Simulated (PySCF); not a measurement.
In2(mu-Cl)2(Me)4 (C4H12Cl2In2), SMILES [In]([CH3])([CH3])[Cl].[CH3][In]([CH3])[Cl] (of the two monomers; the molecule is their bridged dimer), neutral, multiplicity 1.

Geometry: PBE0-D3(BJ)/def2-SVP. The isomer is the one that the SMILES or the coordinates give; other isomers of the formula were not compared. The def2 effective core potentials stand for the cores of In; spin–orbit coupling is left out.

Method: TDA-PBE/def2-SVP run with PySCF 2.14.0.

Vertical excitations. The molecule is in vacuum.

Computed lowest excited states:
| state | energy (eV) | λ (nm) | f | main pairs |
|---|---|---|---|---|
| S1 | 5.35 | 232 | 0.000 | HOMO→LUMO 100 % |
| S2 | 5.64 | 220 | 0.055 | HOMO→LUMO+1 70 %, HOMO−1→LUMO+2 21 % |
| S3 | 5.66 | 219 | 0.005 | HOMO−1→LUMO 92 % |
| S4 | 5.74 | 216 | 0.002 | HOMO→LUMO+2 50 %, HOMO−1→LUMO+1 50 % |
| S5 | 6.03 | 205 | 0.000 | HOMO−2→LUMO 100 % |
| S6 | 6.17 | 201 | 0.003 | HOMO→LUMO+3 87 % |
| T1 | 5.11 | 242 | 0 | HOMO→LUMO+1 91 % |
| T2 | 5.24 | 237 | 0 | HOMO→LUMO 97 % |
Triplets are in the Tamm–Dancoff approximation.
